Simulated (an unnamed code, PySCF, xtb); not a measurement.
Energy difference R1 → P1, each structure at its B3LYP-D3(BJ)/def2-TZVP stationary point, reached from a drawn start; harmonic modes at that level show minima.
R1, C6H6 (SMILES c1ccccc1) (charge 0, multiplicity 1, Z-matrix in Å and degrees):
```
C
H 1 1.0826
C 1 1.3905 2 120.00
H 3 1.0826 1 120.00 2 0.00
C 3 1.3905 4 120.00 1 180.00
H 5 1.0826 3 120.00 4 0.00
C 1 1.3905 2 120.00 3 -180.00
H 7 1.0826 1 120.00 2 0.00
C 7 1.3905 8 120.00 1 -180.00
H 9 1.0826 7 120.00 8 0.00
C 9 1.3905 10 120.00 7 180.00
H 11 1.0826 9 120.00 10 0.00
```
P1, C6H6 (SMILES C12C3C1C1C2C31) (charge 0, multiplicity 1):
```xyz
12

C      0.4609    -0.9747    -0.4587
C      1.1267     0.1812     0.2659
C      0.3687     0.4305    -1.0255
C     -0.9356     0.6725    -0.2133
C     -0.1775     0.4232     1.0781
C     -0.8433    -0.7327     0.3535
H      0.9020    -1.8612    -0.8888
H      2.1703     0.3408     0.4915
H      0.7262     0.8157    -1.9685
H     -1.8061     1.2855    -0.3913
H     -0.3621     0.8106     2.0687
H     -1.6303    -1.3914     0.6884
```

P less R. No zero-point or thermal terms.

Correlated levels freeze the cores. CBS: X⁻³ extrapolation of the correlation energy, Hartree–Fock from the larger set.

Programs: unnamed code; PySCF for the D3/D4 terms; xtb for the GFN methods. No computed number here is a measurement.

```csv
level,reaction energy (kJ/mol)
GFN2-xTB,296.5
HF/cc-pVDZ,528.4
HF/cc-pVQZ,534.4
B97M-V/def2-TZVPP,481.9
PBE0-D3(BJ)/def2-TZVPP,461.1
BHLYP-D4/def2-TZVPP,526.4
CAM-B3LYP-D3(BJ)/def2-TZVPP,503.6
wB97M-V/def2-TZVPP,466.2
"MP2/CBS(cc-pVTZ, cc-pVQZ)",___
```

Complete the blanks.


- MP2/CBS(cc-pVTZ, cc-pVQZ), reaction energy (kJ/mol): 483.1
